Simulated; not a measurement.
The promethium ion Pm+, configuration [Kr] 4d10 4f5 5s2 5p5.5 6s1 7s0.5 (fractional occupations, a model configuration). Calculated with a radial shooting solver on a logarithmic mesh with Libxc functionals: Dirac Kohn-Sham, LDA (Slater exchange, Perdew-Wang correlation), spin-unpolarised, spherical densities, finite nucleus; open shells fill j = l - 1/2 first; Fermi nuclear charge, rms radius 4.962 fm.

Spin-orbit splittings of the eigenvalues, e(l+1/2) - e(l-1/2), with zeta = 2 splitting/(2l+1) and mean radii in bohr:

[
 {"shell": "2p", "occ.": "6", "splitting (eV)": "559.6", "zeta (eV)": "373.0", "<r> j=l-1/2": "0.08247", "<r> j=l+1/2": "0.08899"},
 {"shell": "3p", "occ.": "6", "splitting (eV)": "112.5", "zeta (eV)": "74.97", "<r> j=l-1/2": "0.2500", "<r> j=l+1/2": "0.2626"},
 {"shell": "3d", "occ.": "10", "splitting (eV)": "24.40", "zeta (eV)": "9.760", "<r> j=l-1/2": "0.2340", "<r> j=l+1/2": "0.2379"},
 {"shell": "4p", "occ.": "6", "splitting (eV)": "24.68", "zeta (eV)": "16.45", "<r> j=l-1/2": "0.6085", "<r> j=l+1/2": "0.6374"},
 {"shell": "4d", "occ.": "10", "splitting (eV)": "4.381", "zeta (eV)": "1.752", "<r> j=l-1/2": "0.6833", "<r> j=l+1/2": "0.6936"},
 {"shell": "4f", "occ.": "5", "splitting (eV)": "0.4788", "zeta (eV)": "0.1368", "<r> j=l-1/2": "1.018", "<r> j=l+1/2": "1.034"},
 {"shell": "5p", "occ.": "5.5", "splitting (eV)": "3.412", "zeta (eV)": "2.274", "<r> j=l-1/2": "1.610", "<r> j=l+1/2": "1.700"}
]

Timing: the calculation behind this took 0.25 s on one thread (processor not recorded).
